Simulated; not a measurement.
**Molecular dynamics of CH6AlBS**

Input:

```yaml
crystal:
  periodic: [false, false, false]
  atoms:
    - { symbol: C, position_ang: [-0.982539, 1.482525, -0.510523] }
    - { symbol: Al, position_ang: [0.468517, 0.370123, -0.112751] }
    - { symbol: B, position_ang: [0.860802, -1.601246, 0.516234] }
    - { symbol: S, position_ang: [0.415509, -3.047557, -0.420899] }
    - { symbol: H, position_ang: [-1.978003, 1.183398, -0.895177] }
    - { symbol: H, position_ang: [-0.835448, 2.577348, -0.599575] }
    - { symbol: H, position_ang: [-0.028029, 1.702413, 0.929307] }
    - { symbol: H, position_ang: [0.935446, 1.66743, 1.052563] }
    - { symbol: H, position_ang: [1.455099, -1.895356, 1.536526] }
    - { symbol: H, position_ang: [-0.228055, -2.490279, -1.492806] }
magnetization:
  spin_polarized: true
basis:
  gaussian: { orbitals: def2-SVP }
hamiltonian:
  xc: pbe
  dispersion: d4
md:
  timestep: 0.5
  n_steps: 200
  ensemble: nve
  temperature: 100.0
  initial_velocities: maxwell_boltzmann
  seed: 7509
```

Command:

```bash
$ dft run input.yaml --threads 2 --pin off --max-ram 3072MiB --backend cpu --events-out ev --progress --plain --runs-dir out
```

It starts at the highest image of a converged band. Of that band: Neighbouring images differ by up to 2.2 eV, so the band resolves the path poorly. A vibrational analysis at the climbing image gives one clearly imaginary mode, 854i cm⁻¹: a first-order saddle point.

Output, in part (step lines, the closing report, with atoms numbered from 0):

```
md step     0: t =     0.00 fs  T =   100.0 K  F+E_penalty+E_count = -19222.77757140 eV  E_kin = 0.103408 eV  conserved = -19222.67416340 eV  (39 SCF iters)
md step     1: t =     0.50 fs  T =    98.5 K  F+E_penalty+E_count = -19222.77605132 eV  E_kin = 0.101908 eV  conserved = -19222.67414356 eV  (35 SCF iters)
md step     2: t =     1.00 fs  T =    94.5 K  F+E_penalty+E_count = -19222.77178435 eV  E_kin = 0.097699 eV  conserved = -19222.67408509 eV  (35 SCF iters)
md step     3: t =     1.50 fs  T =    88.7 K  F+E_penalty+E_count = -19222.76569586 eV  E_kin = 0.091694 eV  conserved = -19222.67400231 eV  (35 SCF iters)
md step     4: t =     2.00 fs  T =    82.4 K  F+E_penalty+E_count = -19222.75908559 eV  E_kin = 0.085167 eV  conserved = -19222.67391866 eV  (29 SCF iters)
md step     5: t =     2.50 fs  T =    76.8 K  F+E_penalty+E_count = -19222.75326438 eV  E_kin = 0.079406 eV  conserved = -19222.67385830 eV  (29 SCF iters)
md step     6: t =     3.00 fs  T =    72.9 K  F+E_penalty+E_count = -19222.74917551 eV  E_kin = 0.075337 eV  conserved = -19222.67383824 eV  (28 SCF iters)
md step     7: t =     3.50 fs  T =    70.9 K  F+E_penalty+E_count = -19222.74713459 eV  E_kin = 0.073273 eV  conserved = -19222.67386122 eV  (28 SCF iters)
[... lines left out ...]
Total energy: -19224.30967729 eV, -706.4803499352 hartree
Atom 0 at    -1.235460     1.451912    -0.453572 Å, force     0.440023    -1.797089     2.802952 eV/Å
Atom 1 at     0.713094     0.416797    -0.071741 Å, force    -1.565097     1.939572     0.661875 eV/Å
Atom 2 at     0.723009    -1.557221     0.452644 Å, force     0.449422    -0.944679     0.033457 eV/Å
Atom 3 at     0.383908    -3.061410    -0.422559 Å, force    -0.124450     0.008397    -0.243126 eV/Å
Atom 4 at    -1.721350     1.461282    -1.422517 Å, force    -0.107290     0.024995    -0.816253 eV/Å
Atom 5 at    -0.889933     2.481224    -0.139784 Å, force    -0.860668    -0.466832     0.000801 eV/Å
Atom 6 at    -2.089532     0.891733     0.326891 Å, force     2.383902     1.703124    -1.759206 eV/Å
Atom 7 at     1.841872     1.364606     0.791597 Å, force    -0.471294    -0.354166    -0.828718 eV/Å
Atom 8 at     1.088709    -1.784021     1.607661 Å, force    -0.227462    -0.029391    -0.149430 eV/Å
Atom 9 at     0.041111    -2.585975    -1.674608 Å, force     0.082914    -0.083931     0.297647 eV/Å
Dipole moment:    -0.025056    -0.097300    -0.405894 e Å
```

The steps, from the saved trajectory:

```json
{"time (fs)": "0", "T (K)": "100", "potential energy less start (eV)": "0.000", "conserved less start (meV/atom)": "0.00"}
{"time (fs)": "3", "T (K)": "73", "potential energy less start (eV)": "0.028", "conserved less start (meV/atom)": "0.03"}
{"time (fs)": "6", "T (K)": "69", "potential energy less start (eV)": "0.033", "conserved less start (meV/atom)": "0.01"}
{"time (fs)": "9", "T (K)": "50", "potential energy less start (eV)": "0.052", "conserved less start (meV/atom)": "0.03"}
{"time (fs)": "12", "T (K)": "70", "potential energy less start (eV)": "0.032", "conserved less start (meV/atom)": "0.03"}
{"time (fs)": "15", "T (K)": "148", "potential energy less start (eV)": "-0.048", "conserved less start (meV/atom)": "0.07"}
{"time (fs)": "18", "T (K)": "555", "potential energy less start (eV)": "-0.469", "conserved less start (meV/atom)": "0.16"}
{"time (fs)": "21", "T (K)": "1375", "potential energy less start (eV)": "-1.325", "conserved less start (meV/atom)": "-0.60"}
{"time (fs)": "24", "T (K)": "1754", "potential energy less start (eV)": "-1.717", "conserved less start (meV/atom)": "-0.72"}
{"time (fs)": "27", "T (K)": "1279", "potential energy less start (eV)": "-1.218", "conserved less start (meV/atom)": "0.05"}
{"time (fs)": "30", "T (K)": "1176", "potential energy less start (eV)": "-1.111", "conserved less start (meV/atom)": "0.14"}
{"time (fs)": "33", "T (K)": "2116", "potential energy less start (eV)": "-2.092", "conserved less start (meV/atom)": "-0.74"}
{"time (fs)": "36", "T (K)": "1611", "potential energy less start (eV)": "-1.558", "conserved less start (meV/atom)": "0.42"}
{"time (fs)": "39", "T (K)": "1580", "potential energy less start (eV)": "-1.533", "conserved less start (meV/atom)": "-0.17"}
{"time (fs)": "42", "T (K)": "894", "potential energy less start (eV)": "-0.818", "conserved less start (meV/atom)": "0.24"}
{"time (fs)": "45", "T (K)": "1729", "potential energy less start (eV)": "-1.692", "conserved less start (meV/atom)": "-0.79"}
{"time (fs)": "48", "T (K)": "1392", "potential energy less start (eV)": "-1.335", "conserved less start (meV/atom)": "0.13"}
{"time (fs)": "51", "T (K)": "1283", "potential energy less start (eV)": "-1.224", "conserved less start (meV/atom)": "-0.07"}
{"time (fs)": "54", "T (K)": "690", "potential energy less start (eV)": "-0.609", "conserved less start (meV/atom)": "0.19"}
{"time (fs)": "57", "T (K)": "1479", "potential energy less start (eV)": "-1.431", "conserved less start (meV/atom)": "-0.58"}
{"time (fs)": "60", "T (K)": "959", "potential energy less start (eV)": "-0.879", "conserved less start (meV/atom)": "0.91"}
{"time (fs)": "63", "T (K)": "1245", "potential energy less start (eV)": "-1.187", "conserved less start (meV/atom)": "-0.24"}
{"time (fs)": "66", "T (K)": "479", "potential energy less start (eV)": "-0.390", "conserved less start (meV/atom)": "0.21"}
{"time (fs)": "69", "T (K)": "1217", "potential energy less start (eV)": "-1.159", "conserved less start (meV/atom)": "-0.38"}
{"time (fs)": "72", "T (K)": "918", "potential energy less start (eV)": "-0.837", "conserved less start (meV/atom)": "0.98"}
{"time (fs)": "75", "T (K)": "1369", "potential energy less start (eV)": "-1.316", "conserved less start (meV/atom)": "-0.32"}
{"time (fs)": "78", "T (K)": "839", "potential energy less start (eV)": "-0.763", "conserved less start (meV/atom)": "0.15"}
{"time (fs)": "81", "T (K)": "1625", "potential energy less start (eV)": "-1.579", "conserved less start (meV/atom)": "-0.22"}
{"time (fs)": "84", "T (K)": "1436", "potential energy less start (eV)": "-1.372", "conserved less start (meV/atom)": "0.92"}
{"time (fs)": "87", "T (K)": "2073", "potential energy less start (eV)": "-2.046", "conserved less start (meV/atom)": "-0.58"}
{"time (fs)": "90", "T (K)": "1266", "potential energy less start (eV)": "-1.205", "conserved less start (meV/atom)": "0.16"}
{"time (fs)": "93", "T (K)": "1705", "potential energy less start (eV)": "-1.661", "conserved less start (meV/atom)": "-0.13"}
{"time (fs)": "96", "T (K)": "1463", "potential energy less start (eV)": "-1.406", "conserved less start (meV/atom)": "0.44"}
{"time (fs)": "99", "T (K)": "1884", "potential energy less start (eV)": "-1.852", "conserved less start (meV/atom)": "-0.72"}
```

The run went to its last step. The conserved energy stayed within 1.5 meV per atom of its start (net change -0.19 meV per atom), so the integration is sound. The kinetic energy rose, since the run started high on the potential surface and went downhill. A run of 0.1 ps of so small a system gives no equilibrium averages. The orbitals were unrestricted but ended closed-shell.

Between its relaxed ends the band would form H7–H8 and break C1–H7, Al2–H8. These pairs go: H7–H8 0.97 → 3.99 Å, C1–H7 1.74 → 1.29 Å, Al2–H8 1.81 → 1.71 Å. In the last frame they stand as before the step (other bonds may differ from the relaxed reactants and products). These pairs come and go: their bonding changes 13 times, last at 92 of 100 fs, so the outcome isn't settled. Also parted: Al2–H7 1.76 → 2.87 Å. It ends as one piece, CH6AlBS. Pairs count as bonded within 1.25 times the sum of covalent radii (0.12 Å more for H–H).

Last frame:

```xyz
10
Properties=species:S:1:pos:R:3
C -1.236 1.452 -0.454
Al 0.713 0.417 -0.072
B 0.723 -1.557 0.453
S 0.384 -3.061 -0.423
H -1.721 1.461 -1.423
H -0.890 2.481 -0.140
H -2.090 0.892 0.327
H 1.842 1.365 0.792
H 1.089 -1.784 1.608
H 0.041 -2.586 -1.675
```

Time of the run: 5.5 min on 2 threads of Intel(R) Xeon(R) Platinum 8488C (Sapphire Rapids) (shared host), peak memory 0.17 GiB.
